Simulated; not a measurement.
Reaction (formal exchange of groups at the Si–C bond): `C#C[SiH2][CH](F)[AlH2]` + `CS[SiH3]` → `F[CH]([AlH2])[SiH2][SiH3]` + `C#CSC`

Calculated with an electronic-structure code (gas phase, PBE0-D4/def2-TZVP geometries, no zero-point term in ΔE). CCSD(T)/CBS is the MP2 limit (def2-TZVPP, def2-QZVPP) plus CCSD(T) − MP2 in def2-TZVPP, frozen cores. DFT in def2-TZVPP. B3LYP here is the variant with VWN-RPA as its local correlation; programs differ in this. One conformer a species, not always the lowest.

CCSD(T)/CBS gives +140.3 kJ/mol.

Problem. Another level gave +117.9 kJ/mol. Which?
A. r2SCAN-D4/def2-TZVPP
B. CCSD(T)/def2-TZVPP
C. PBE-D4/def2-TZVPP
D. B3LYP-D4/def2-TZVPP

Solution. C. PBE-D4 117.9, r2SCAN-D4 133.0, B3LYP-D4 125.0, CCSD(T)/def2-TZVPP 137.2 kJ/mol.

Largest T1 diagnostic among the species: 0.013.

The D4 term adds +5.0 kJ/mol with B3LYP and +2.3 kJ/mol with PBE0; it sums over pairs of atoms, weighted by their polarisabilities, and B3LYP, whose exchange is more repulsive, gets the larger term. From PBE to PBE0 (25 % exact exchange), in def2-TZVPP and without D4, ΔE moves by +10.1 kJ/mol.

CCSD(T)/CBS has its own doubt, a few kJ/mol and more with outer-core shells, so smaller differences from it don't rank the levels.

Wall times of runs on species here (8 to 13 atoms): PBE-D4/def2-TZVPP single point (4 runs), 1.1 to 3.6 s each; CCSD(T)/def2-TZVPP single point (4 runs), 16 s to 5 min each. They ran on 2 to 4 threads of Arm Neoverse V1 or Arm Neoverse V2. The hosts were shared, and the program was a development build.
